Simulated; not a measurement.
The numbers below are computed, except where a source is named.
Exchange energies: the exact (Fock) value of the Kohn-Sham orbitals and density-functional approximations, in hartree. Species: F2+ [He] 2s2 2p3; Al3+ [Ne]; Ne [Ne]; Ac2+ [Rn] 7s1; Cs4+ [Kr] 4d10 5s2 5p3. Code: a radial shooting solver on a logarithmic mesh with Libxc functionals. Model: non-relativistic Kohn-Sham, r2SCAN, spin-polarised, spherical densities, point nucleus; meta-GGA in the generalised Kohn-Sham scheme. Every spin shell is full or empty, so the densities are truly spherical. Functionals are evaluated on that one density, not self-consistently.

functional	F2+	Al3+	Ne	Ac2+	Cs4+
exact	-9.20203	-17.4302	-12.0746	-408.098	-182.930
LDA	-8.2549	-15.922	-11.016	-393.07	-174.30
B88	-9.1817	-17.420	-12.120	-408.15	-182.94
PBE	-9.1192	-17.313	-12.049	-406.52	-182.12
revPBE	-9.1922	-17.406	-12.118	-406.84	-182.37
RPBE	-9.2128	-17.432	-12.141	-406.96	-182.46
PW86	-9.2418	-17.511	-12.203	-406.18	-182.48
revTPSS	-9.1836	-17.370	-12.093	-404.25	-181.20
r2SCAN	-9.1919	-17.451	-12.121	-407.12	-182.69

Timing: 5 timed runs behind this took 0.14 to 0.44 s of wall time each (median 0.16 s), on one thread (processor not recorded).
